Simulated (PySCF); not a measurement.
# [Fe(NCS)6]4- by CASSCF and spin-orbit coupling

[Fe(NCS)6]4-: Fe(II) (d6), charge -4. The structure is a PBE0-D3(BJ)/def2-SVP, IEF-PCM water geometry optimised for multiplicity 5; coordination octahedral, point group C1, metal–donor distances 2.16–2.18 Å.

```
19

Fe    0.000    0.000    0.000
N     2.172    0.008    0.009
C     3.348    0.045    0.014
S     4.985    0.096    0.019
N    -2.174    0.011    0.000
C    -3.351   -0.020    0.009
S    -4.988   -0.064    0.021
N     0.002    2.177    0.004
C    -0.040    3.353    0.020
S    -0.092    4.991    0.040
N     0.005   -2.167    0.007
C     0.044   -3.344    0.004
S     0.099   -4.981   -0.001
N     0.005    0.007    2.167
C     0.028   -0.003    3.345
S     0.056   -0.016    4.977
N    -0.004    0.009   -2.158
C    -0.024    0.021   -3.335
S    -0.052    0.038   -4.969
```

Method (PySCF 2.14, density fitting): CASSCF(6,5) with orbitals averaged over all microstates of the shell, strongly contracted NEVPT2 on the averaged canonical orbitals; basis x2c-TZVPall on the metal, x2c-SVPall elsewhere; spin-free X2C; IEF-PCM water; spin-orbit coupling by state interaction with the mean-field operator over all roots.

Spin-free states:

```csv
2S+1,deg.,cubic parent,free-ion term,CASSCF / cm⁻¹,NEVPT2 / cm⁻¹,f(ED)
5,1,5T2g 1.00,5D 1.00,0,0,–
5,1,5T2g 1.00,5D 1.00,27,29,0
5,1,5T2g 1.00,5D 1.00,32,34,1.1e-11
5,1,5Eg 1.00,5D 1.00,8459,10335,2.1e-08
5,1,5Eg 1.00,5D 1.00,8658,10564,8.6e-09
3,1,3T1g 1.00,3H 0.54,16018,12247,–
3,1,3T1g 1.00,3H 0.55,16128,12387,–
3,1,3T1g 1.00,3H 0.55,16139,12400,–
1,1,1A1g 1.00,1G 0.51,19688,13726,–
3,1,3T2g 1.00,3H 0.64,19472,16761,–
3,1,3T2g 1.00,3H 0.64,19484,16775,–
3,1,3T2g 1.00,3H 0.65,19558,16892,–
3,1,3T1g 1.00,3H 0.68,22520,20904,–
3,1,3T1g 1.00,3H 0.68,22529,20914,–
3,1,3T1g 1.00,3H 0.68,22606,21013,–
```

Only the lowest 15 spin-free levels are listed. Energies are counted from the ground state at NEVPT2 level. Weights follow the labels. f(ED) is the electric-dipole oscillator strength from the ground state at the fixed geometry, without vibronic coupling; occupations, where given, run over the ligand-field orbitals from the lowest.

## Spin-orbit levels

| E / cm⁻¹ | deg. | make-up |
| --- | --- | --- |
| 0.0 | 1 | 0.42 5T2g + 0.29 5T2g + 0.28 5T2g |
| 2.2 | 1 | 0.39 5T2g + 0.34 5T2g + 0.27 5T2g |
| 3.0 | 1 | 0.38 5T2g + 0.34 5T2g + 0.28 5T2g |
| 173.8 | 1 | 0.71 5T2g + 0.15 5T2g + 0.14 5T2g |
| 183.9 | 1 | 0.75 5T2g + 0.16 5T2g + 0.08 5T2g |
| 194.8 | 1 | 0.49 5T2g + 0.47 5T2g + 0.04 5T2g |
| 202.7 | 1 | 0.63 5T2g + 0.26 5T2g + 0.11 5T2g |
| 204.3 | 1 | 0.65 5T2g + 0.20 5T2g + 0.14 5T2g |
| 450.9 | 1 | 0.36 5T2g + 0.34 5T2g + 0.29 5T2g |
| 471.9 | 1 | 0.51 5T2g + 0.47 5T2g |

Only the lowest levels are listed: 10 of 210 states.

Ligand-field fit:

| cm⁻¹ | CASSCF |
| --- | --- |
| 10Dq | 7923 |
| B | 1131 |
| B, free ion | 1182 |
| C | 4194 |
| C, free ion | 4364 |
| rms of the fit | 163 |

```
orbital  CASSCF / cm⁻¹  metal share  main function
      1              0         0.98        xy 0.98
      2             31         0.98        xz 0.69
      3             36         0.98        yz 0.68
      4           7845         0.95     x2-y2 1.00
      5           8046         0.95        z2 1.00
```

ζ = 405 cm⁻¹, against 412 for the free ion.

5T2g-like (29 cm⁻¹), 5T2g-like (34 cm⁻¹) lie within 300 cm⁻¹ of 5T2g-like at NEVPT2 level, inside the method's error: they are parts of one split term, whose order is undecided, and g values and low-temperature moments can hang on it. NEVPT2 lifts 5Eg-like from 8459 to 10335 cm⁻¹; on the d shell alone it tends to overshoot states that fill the eg-type orbitals. Gaps between spin states lean to high spin in this active space. The geometry optimisation stopped short of its thresholds.

The job took 2.6 min on one thread of Arm Neoverse V1 (shared host), with 324 basis functions and a peak of 1.2 GiB, launched as `OMP_NUM_THREADS=1 python lf_run.py task.json out`.
